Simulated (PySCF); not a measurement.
Structure with atom numbers: `[CH:1]#[C:2][c:3]1[cH:4][cH:5][cH:6][c:7]2[cH:8][cH:9][cH:10][c:11]-2[cH:12]1`. Each H is labelled by its parent atom.

Theory: PBE0/pcSseg-1 with gauge-including orbitals, geometry: GFN2-xTB, in PySCF 2.14.0 with density-fitted response routines (no solvent model, one computed conformer, no relativistic terms).

Shifts are taken against calculated references (same method and geometry level): $^{13}$C (186.93 ppm), $^{1}$H (31.72 ppm) against TMS.

| atoms | nucleus | count | δ (ppm) |
| --- | --- | --- | --- |
| H(C5) | $^{1}$H | 1 | 7.51 |
| C5 | $^{13}$C | 1 | ? |
| C1 | $^{13}$C | 1 | 84.6 |
| H(C10) | $^{1}$H | 1 | 7.76 |
| H(C4) | $^{1}$H | 1 | 8.47 |
| C2 | $^{13}$C | 1 | ? |
| C9 | $^{13}$C | 1 | ? |
| C11 | $^{13}$C | 1 | ? |
| C3 | $^{13}$C | 1 | 119.9 |
| H(C9) | $^{1}$H | 1 | 8.34 |
| C4 | $^{13}$C | 1 | 150.1 |
| C7 | $^{13}$C | 1 | 144.2 |
| H(C12) | $^{1}$H | 1 | 9.03 |
| C10 | $^{13}$C | 1 | 124.8 |
| C6 | $^{13}$C | 1 | 144.7 |
| C8 | $^{13}$C | 1 | ? |
| H(C1) | $^{1}$H | 1 | 2.84 |
| H(C6) | $^{1}$H | 1 | 8.68 |
| C12 | $^{13}$C | 1 | 149.2 |
| H(C8) | $^{1}$H | 1 | ? |

**Question.** Complete the table.

**Answer.** 
- C9: 144.3 ppm, aromatic CH
- C11: 142.8 ppm, substituted aromatic carbon
- C5: 126.8 ppm, aromatic CH; the aromatic region
- C8: 125.4 ppm, aromatic CH
- C2: 93.8 ppm, alkyne carbon; the triple bond shields along its axis, which puts it between sp3 and sp2 carbons
- H(C8): 7.77 ppm, hydrogen on an aromatic CH; it sits in the deshielding region of the aromatic ring current

Shifts are as computed. Against solution values, carbons near 30 ppm lie about +3 ppm off and those near 130 ppm about +5 ppm. Of 1211 compounds with measured shifts, 218 miss one by over three times the rms of a fit or turn the order of signals round; such compounds aren't used in these exercises.

Timing: the PBE0/pcSseg-1 NMR shielding run behind this (20 atoms in its input) took 60 s (wall time) on one thread of Arm Neoverse V1, with a peak memory of 1 GiB. The host was shared with other jobs, which can slow a run.
